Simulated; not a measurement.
Two structures of CH9FSi2, closed shell, reached by relaxing down either side of one saddle point (PBE0-D4/def2-TZVP). Energies are electronic, without zero-point energy. Basis: def2-TZVPP and def2-QZVPP; cores frozen in the correlated methods. Extrapolation: Hartree–Fock as exp(−7.88 √X), correlation as X^−2.97. First:

```
13
angstrom
Si -0.5359 -0.9955 0.2356
Si -0.7113 1.1473 1.1718
H -1.8836 -1.6181 0.3697
H 0.4131 -1.7827 1.0698
C 0.0062 -0.9484 -1.5545
H 1.9505 1.2193 0.4127
F 2.5948 0.8245 -0.1273
H -1.5784 2.0418 0.3590
H -1.2291 1.1026 2.5647
H 0.6208 1.8356 1.2578
H 0.0456 -1.9604 -1.9639
H -0.6917 -0.3636 -2.1576
H 0.9990 -0.5024 -1.6378
```

Second:

Si1  (0.692, -1.567, -0.004)
Si2  (-0.743, 2.013, 1.255)
H3  (-0.231, -1.114, 1.070)
H4  (0.777, -3.049, 0.011)
C5  (0.168, -0.931, -1.663)
H6  (0.636, 1.759, 0.763)
F7  (2.150, -1.002, 0.352)
H8  (-1.719, 1.427, 0.300)
H9  (-0.921, 1.392, 2.591)
H10  (-0.971, 3.478, 1.350)
H11  (-0.831, -1.303, -1.907)
H12  (0.136, 0.160, -1.673)
H13  (0.855, -1.264, -2.444)
(Å)

**Question.** Which bonds change from the first to the second?

**Answer.** CH₈Si₂ ([CH3][SiH2][SiH3]) + HF → CH₅FSi ([CH3][SiH2][F]) + SiH₄; bonds formed: Si1–F7, Si2–H6; bonds broken: Si1–Si2, H6–F7.

**Question.** Give the saddle point's structure and its height above each. (To be estimated.)

**Answer.** By the calculation: 163.4 kJ/mol above the first and 295.1 kJ/mol above the second (CCSD(T) at an estimated basis limit (MP2 extrapolated from triple and quadruple zeta, plus CCSD(T) − MP2 in triple zeta)).
```json
{"atom": "Si1", "x (Å)": "0.1767", "y (Å)": "-0.8108", "z (Å)": "0.1672"}
{"atom": "Si2", "x (Å)": "-0.5551", "y (Å)": "1.4255", "z (Å)": "1.2149"}
{"atom": "H3", "x (Å)": "-1.2678", "y (Å)": "-0.9357", "z (Å)": "0.5927"}
{"atom": "H4", "x (Å)": "0.8427", "y (Å)": "-1.8494", "z (Å)": "0.9826"}
{"atom": "C5", "x (Å)": "0.1336", "y (Å)": "-0.9764", "z (Å)": "-1.6834"}
{"atom": "H6", "x (Å)": "1.0001", "y (Å)": "0.7340", "z (Å)": "0.5815"}
{"atom": "F7", "x (Å)": "1.9222", "y (Å)": "0.1471", "z (Å)": "0.1109"}
{"atom": "H8", "x (Å)": "-1.6562", "y (Å)": "1.6654", "z (Å)": "0.2490"}
{"atom": "H9", "x (Å)": "-1.0736", "y (Å)": "0.8951", "z (Å)": "2.4988"}
{"atom": "H10", "x (Å)": "0.1437", "y (Å)": "2.7201", "z (Å)": "1.4704"}
{"atom": "H11", "x (Å)": "-0.5060", "y (Å)": "-1.8180", "z (Å)": "-1.9610"}
{"atom": "H12", "x (Å)": "-0.2927", "y (Å)": "-0.0748", "z (Å)": "-2.1301"}
{"atom": "H13", "x (Å)": "1.1324", "y (Å)": "-1.1219", "z (Å)": "-2.0934"}
```

T1 diagnostic: at most 0.014.

Labels in which every atom is bracketed show which atoms are joined, not bond orders.

For scale, one of the runs: CCSD(T)/def2-TZVPP, 272 basis functions, launched by `dft run in.yaml --threads 8 --pin off --events-out ev --progress --plain --max-ram 19148MiB`. Time: 100 s of wall clock on 8 CPU threads of an Arm Neoverse V1; the host was shared. Peak host memory: 6.9 GiB.
